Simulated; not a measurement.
Values are calculated unless marked as measured or tabulated.
Species: Pu+. Configuration: [Rn] 5f6 7s1. Code: a radial shooting solver on a logarithmic mesh with Libxc functionals. Model: non-relativistic Kohn-Sham, AM05, spin-unpolarised, spherical densities, point nucleus; relativity is left out, which matters for an element this heavy.

Normalised radial functions P(r) = r R(r), r in bohr:

```
   r/bohr * 5d (the largest magnitude, 1.28, reaches the edge; | marks zero)
 0.001404                             *
 0.002288                             *
 0.003697                             *
 0.006022                             *
 0.009733                             *
  0.01586                             |*
  0.02562                             | *
  0.04174                             |    *
  0.06746                             |         *
   0.1099                             |        *
   0.1776                        *    |
   0.2893              *              |
   0.4675                             |       *
   0.7616                             |                          *
    1.231                             |             *
    2.005                             | *
     3.24                             *
    5.279                             *
    8.531                             *
     13.9                             *
```

5d: eigenvalue -116.32 eV, 2 radial nodes at r = 0.155, 0.416 bohr, <r> = 0.843 bohr, 90 % of the charge inside 1.22 bohr.

Time and hardware: the run behind this took 0.14 s (wall time) on one thread (processor not recorded).
